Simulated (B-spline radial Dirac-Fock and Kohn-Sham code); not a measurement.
Widths and yields of inner-shell holes in U³⁺

System: U³⁺ in the configuration [Rn] 5f3.

Input of the calculation (task.json; shells as n, l, electrons):

```json
{"items": [{
  "Z": 92,
  "q": 3,
  "cfg": [[1, 0, 2], [2, 0, 2], [2, 1, 6], [3, 0, 2], [3, 1, 6], [3, 2, 10], [4, 0, 2], [4, 1, 6], [4, 2, 10], [4, 3, 14], [5, 0, 2], [5, 1, 6], [5, 2, 10], [5, 3, 3], [6, 0, 2], [6, 1, 6]],
  "A": 238,
  "rrms": 5.8571,
  "do": ["binding", "quiet", "decay"],
  "holes": ["K", "L1", "L2", "L3", "M1", "M2", "M3", "M4", "M5", "N1", "N2", "N3", "N4", "N5", "N6", "N7"]
}]}
```

Launch: `python xray_run.py task.json out`

Method: a relativistic independent-particle model: LDA orbitals of the hole state, radiative multipoles to third order, Auger rates from the Coulomb interaction with a continuum orbital, Dirac-Fock energies. Computed with a radial finite-basis atomic code.

Partial widths are in eV. Coster-Kronig decay leaves a hole in the same principal shell; its rates are the weakest part of the model, often 1.5 to 2.5 times too large and more for N holes. Holes without an open Auger channel, or with an unreliable SCF state, are not listed.

| hole | radiative | Auger | Coster-Kronig | total | fluorescence yield | lifetime (fs) |
| --- | --- | --- | --- | --- | --- | --- |
| K (1s) | 90.9 | 2.05 | 0 | 92.9 | 0.978 | 0.00708 |
| L1 (2s) | 2.46 | 2.24 | 11.6 | 16.3 | 0.151 | 0.0404 |
| L2 (2p1/2) | 4.23 | 3.11 | 1.17 | 8.52 | 0.497 | 0.0773 |
| L3 (2p3/2) | 3.58 | 4.59 | 0 | 8.16 | 0.438 | 0.0806 |
| M1 (3s) | 0.115 | 1.64 | 17.7 | 19.4 | 0.00593 | 0.0339 |
| M2 (3p1/2) | 0.125 | 1.74 | 13.0 | 14.8 | 0.00846 | 0.0444 |
| M3 (3p3/2) | 0.140 | 2.43 | 8.23 | 10.8 | 0.0129 | 0.0610 |
| M4 (3d3/2) | 0.180 | 3.31 | 0.264 | 3.75 | 0.0479 | 0.176 |
| M5 (3d5/2) | 0.166 | 3.54 | 0 | 3.70 | 0.0450 | 0.178 |
| N1 (4s) | 0.00660 | 0.429 | 14.1 | 14.5 | 0.000455 | 0.0454 |
| N2 (4p1/2) | 0.00828 | 0.466 | 12.5 | 12.9 | 0.000640 | 0.0509 |
| N3 (4p3/2) | 0.00583 | 0.526 | 8.04 | 8.57 | 0.000680 | 0.0768 |
| N4 (4d3/2) | 0.00405 | 0.638 | 5.55 | 6.19 | 0.000654 | 0.106 |
| N5 (4d5/2) | 0.00314 | 0.730 | 5.17 | 5.91 | 0.000531 | 0.111 |
| N6 (4f5/2) | 0.000119 | 0.236 | 0 | 0.236 | 0.000506 | 2.79 |
| N7 (4f7/2) | 0.000108 | 0.274 | 0 | 0.274 | ? | ? |

**Question.** What are the fluorescence yield and the lifetime of the N7 (4f7/2) hole?

**Answer.** The yield is the radiative width over the total, 0.000395, and the lifetime is ħ/Γ = 2.40 fs.
